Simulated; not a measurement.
## Worked example: CH2Cl2 + C4H10BF → CH2ClF + C4H10BCl

Gas-phase species: CH2Cl2 (dichloromethane) `ClCCl`, singlet; C4H10BF `CCB(F)CC`, singlet; CH2ClF (chlorofluoromethane) `FCCl`, singlet; C4H10BCl `CCB(Cl)CC`, singlet. The partners trade Cl for F: C–Cl and B–F bonds give way to C–F and B–Cl.

Shapes, held fixed at every level: PBE0-D4/def2-TZVP. Flexible molecules stand in one conformer, not always the lowest. Programs: an electronic-structure code. The zero-point and thermal change to 298 K, harmonic and unscaled (PBE0-D4/def2-TZVP), is +0.4 kJ/mol.

At MP2/def2-TZVPP; 1 Eh = 2625.50 kJ/mol:

```
 species  energy (Eh)
  CH2Cl2  -958.617205
 C4H10BF  -282.657738
  CH2ClF  -598.643856
C4H10BCl  -642.610074
```

Task: Work out ΔH(298 K) of the reaction at this level.

Result: 
1. Products less reactants: (-598.643856) + (-642.610074) − [(-958.617205) + (-282.657738)] = 0.021013 Eh = +55.2 kJ/mol.
2. With the thermal change: +55.2 + (+0.4) = +55.6 kJ/mol.

Other levels give +47.2 (CCSD(T)/def2-SVP) to +56.2 kJ/mol (BHLYP-D4/def2-TZVPP). No measured value is set beside it here.

Run times: 24 timed runs behind this (inputs of 5 to 16 atoms) took 0.35 s to 7.2 min of wall time each (median 3.7 s), on 4 threads of various Arm Neoverse and Intel Xeon processors. The hosts were shared, and the program was a development build.
